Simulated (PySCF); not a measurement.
Trends in electronic spectra. Computed with TDDFT CAM-B3LYP/def2-SVPD, vertical, gas phase, core orbitals frozen in the response (PySCF). Geometries: GFN2-xTB; one conformer of each isolated species. Triplets are in the Tamm–Dancoff approximation. Ions are computed without counter-ions or solvent.

Question: Rank by computed HOMO energy, lowest first.
A. `C#C/C(=C\F)C(=O)NC`
B. `C/C(Cl)=C/C(=O)Cl`
C. `C=C/C=C\C(=C)O[SiH3]`
D. `CC#[N+]CCOC`
E. `C=C(C)c1ccoc1`
F. `CO[Si]1(C)C=CC=C1`
G. `C/C(=C/Cl)C(=O)Cl`
H. `C=C/C=C/C=C/O[SiH3]`

Answer: D (-12.95 eV), B (-9.51 eV), G (-9.26 eV), A (-8.74 eV), F (-7.87 eV), E (-7.64 eV), C (-7.38 eV), H (-6.91 eV).

| SMILES | HOMO (eV) | T1 (eV) | f (S1) | first f ≥ 0.01 (nm) | α (au) | gap (eV) | S1 mainly |
| --- | --- | --- | --- | --- | --- | --- | --- |
| CC#[N+]CCOC | -12.95 | 5.61 | 0.000 | 169 | 68.2 | 8.42 | H→L (99%) |
| C/C(Cl)=C/C(=O)Cl | -9.51 | 3.40 | 0.000 | 230 | 83.4 | 8.21 | H-1→L (93%) |
| C/C(=C/Cl)C(=O)Cl | -9.26 | 3.19 | 0.000 | 241 | 81.2 | 7.94 | H-1→L (93%) |
| C#C/C(=C\F)C(=O)NC | -8.74 | 3.34 | 0.000 | 225 | 83.9 | 8.25 | H-2→L (90%) |
| CO[Si]1(C)C=CC=C1 | -7.87 | 2.49 | 0.044 | 297 | 93.4 | 7.39 | H→L (98%) |
| C=C(C)c1ccoc1 | -7.64 | 3.47 | 0.303 | 219 | 84.2 | 8.24 | H→L (90%) |
| C=C/C=C\C(=C)O[SiH3] | -7.38 | 2.62 | 0.905 | 253 | 114.7 | 7.06 | H→L (98%) |
| C=C/C=C/C=C/O[SiH3] | -6.91 | 2.48 | 1.373 | 263 | 129.0 | 6.80 | H→L (98%) |

H and L stand for HOMO and LUMO.

- `CC#[N+]CCOC`: Löwdin shares by element: HOMO oxygen 60%, carbon 20% or more, hydrogen 5% or more; LUMO carbon 49% or more, nitrogen 31%, hydrogen 5% or more (atoms not listed hold the other 15%).
- `C/C(Cl)=C/C(=O)Cl`: Löwdin shares by element: HOMO carbon 52% or more, chlorine 25% or more, oxygen 6% (atoms not listed hold the other 17%); LUMO carbon 60% or more, oxygen 17% (atoms not listed hold the other 23%).
- `C/C(=C/Cl)C(=O)Cl`: Löwdin shares by element: HOMO carbon 54% or more, chlorine 29% or more (atoms not listed hold the other 17%); LUMO carbon 61% or more, oxygen 19% (atoms not listed hold the other 21%).
- `C#C/C(=C\F)C(=O)NC`: Löwdin shares by element: HOMO carbon 78% or more (atoms not listed hold the other 22%); LUMO carbon 58% or more, fluorine 8% (atoms not listed hold the other 33%).
- `CO[Si]1(C)C=CC=C1`: Löwdin shares by element: HOMO carbon 88% or more; LUMO carbon 73% or more (atoms not listed hold the other 27%).
- `C=C(C)c1ccoc1`: Löwdin shares by element: HOMO carbon 69% or more (atoms not listed hold the other 31%); LUMO carbon 69% or more (atoms not listed hold the other 31%).
- `C=C/C=C\C(=C)O[SiH3]`: Löwdin shares by element: HOMO carbon 66% or more (atoms not listed hold the other 34%); LUMO carbon 65% or more (atoms not listed hold the other 35%).
- `C=C/C=C/C=C/O[SiH3]`: Löwdin shares by element: HOMO carbon 60% or more (atoms not listed hold the other 40%); LUMO carbon 63% or more (atoms not listed hold the other 37%).

Run times: 8 timed runs behind this (TDDFT CAM-B3LYP/def2-SVPD; inputs of 11 to 18 atoms) needed 25 s to 2.2 min of wall time each (median 1.8 min), on one thread of various AMD EPYC and Arm Neoverse processors (where recorded). Some hosts were shared with other jobs, which can slow a run.
